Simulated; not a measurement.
Abstraction of Cl: C2H5ClSi + BCl2 → C2H5Si + BCl3

Species: C2H5ClSi `C=C[SiH2]Cl`, singlet; BCl2 `Cl[B]Cl`, doublet; C2H5Si `C=C[SiH2]`, doublet; BCl3 (boron trichloride) `ClB(Cl)Cl`, singlet. A radical takes Cl: the energy is the difference in strength between the Si–Cl bond broken and the B–Cl bond made.

Shapes, held fixed at every level: PBE0-D4/def2-TZVP. Flexible molecules stand in one conformer, not always the lowest. Programs: an electronic-structure code. The zero-point and thermal change to 298 K, harmonic and unscaled (PBE0-D4/def2-TZVP), is -2.6 kJ/mol.

Estimate ΔH(298 K) of this reaction.

B2PLYP/def2-TZVPP gives ΔH(298 K) = -37.4 kJ/mol; the levels span -62.0 to -20.7. The median of the levels is -38.0. No measured value is set beside it here. Spin contamination: C2H5Si (⟨S²⟩ up to 0.90). Open shells run unrestricted. Core time is wall time times threads, on shared x86 and Arm servers, and rough.

```json
{"level": "HF/def2-TZVPP", "kind": "Hartree–Fock", "ΔH(298 K) (kJ/mol)": "-20.7", "core time (sum over the molecules)": "–"}
{"level": "SPW92/def2-TZVPP", "kind": "LDA", "ΔH(298 K) (kJ/mol)": "-62.0", "core time (sum over the molecules)": "11 s"}
{"level": "PBE0-D4/def2-TZVPP", "kind": "global hybrid", "ΔH(298 K) (kJ/mol)": "-44.8", "core time (sum over the molecules)": "25 s"}
{"level": "r2SCAN0-D4/def2-TZVPP", "kind": "global hybrid", "ΔH(298 K) (kJ/mol)": "-38.0", "core time (sum over the molecules)": "48 s"}
{"level": "wB97M-V/def2-TZVPP", "kind": "range-separated hybrid", "ΔH(298 K) (kJ/mol)": "-41.2", "core time (sum over the molecules)": "92 s"}
{"level": "wB97X-V/def2-TZVPP", "kind": "range-separated hybrid", "ΔH(298 K) (kJ/mol)": "-37.0", "core time (sum over the molecules)": "64 s"}
{"level": "B2PLYP/def2-TZVPP", "kind": "double hybrid", "ΔH(298 K) (kJ/mol)": "-37.4", "core time (sum over the molecules)": "39 s"}
```

Run times: 32 timed runs behind this (inputs of 3 to 9 atoms) took 0.8 s to 2.8 min of wall time each (median 6.5 s), on 2 to 4 threads of Arm Neoverse V1 (where recorded). Of these: PBE0-D4/def2-TZVPP single point (4 runs), 1.8 to 4.8 s each; r2SCAN0-D4/def2-TZVPP single point (4 runs), 3.4 to 9.5 s each; wB97X-V/def2-TZVPP single point (4 runs), 3.9 to 13 s each; wB97M-V/def2-TZVPP single point (4 runs), 6 to 17 s each; PBE0-D4/def2-TZVP vibrational analysis (4 runs), 9 s to 2.8 min each. Each time covers all that its run computed. Some hosts were shared, so the times are rough. The program was a development build.
